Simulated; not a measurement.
Initial-state core-level shifts of the actinium ion Ac+ when its valence configuration changes from [Rn] 7s2. All-electron calculation, scalar-relativistic Kohn-Sham, LDA (Slater exchange, Perdew-Wang correlation), spin-unpolarised, spherical densities, point nucleus. Program: a radial shooting solver on a logarithmic mesh with Libxc functionals. Shifts are changes of the shell-averaged eigenvalues in eV (positive: less bound).

| valence | 2s | 2p | 5s | 6s |
|---|---|---|---|---|
| 7p2 | -2.593 | -2.590 | -2.580 | -2.481 |
| 5f0.5 7s1.5 | +2.518 | +2.508 | +2.608 | +1.888 |
| 5f1 7s1 | +4.503 | +4.486 | +4.682 | +3.431 |
| 5f2 | +6.567 | +6.541 | +6.889 | +5.052 |
| 6d1 7s1 | +1.341 | +1.340 | +1.312 | +1.261 |
| 6d0.5 7s1.5 | +0.687 | +0.687 | +0.671 | +0.643 |
| 7s1 7p1 | -1.322 | -1.321 | -1.316 | -1.268 |
| 5f1.5 7s0.5 | +5.841 | +5.819 | +6.098 | +4.492 |
| 5f1 6d0.5 7s0.5 | +4.946 | +4.929 | +5.113 | +3.893 |

Cost: 10 timed runs behind this needed 0.17 to 0.24 s of wall time each (median 0.18 s), on one thread (processor not recorded).
